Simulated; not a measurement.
The gradient vanishes at this geometry of C3H5Si (point group C1).

```xyz
9

C      1.5822    -0.1067     0.1100
C     -0.9495    -0.4500    -0.5243
Si    -1.1525     1.2834     0.1592
C      0.3111     0.2295    -0.0199
H      2.3135     0.5916     0.5043
H      1.9451    -1.0925    -0.1742
H     -1.3050    -1.3213     0.0240
H     -1.0079    -0.5854    -1.6033
H     -1.7370     1.4513     1.5242
```
Charge 0, spin multiplicity 2.

Problem. A frequency calculation with PBE0-D3(BJ)/def2-TZVP, unrestricted follows. What does it show?

Solution. Minimum. Vibrational wavenumbers (cm⁻¹): 182, 310, 491, 521, 609, 642, 672, 788, 898, 955, 958, 1020 (the lowest ones). The finite-difference Hessian keeps the D3 coordination weights fixed. Another start of this set ends 21.6 kcal/mol lower at this level (bonds 2 C–C, 4 C–H, 2 C–Si, 1 H–Si; C1). At this point <S²> = 0.76.
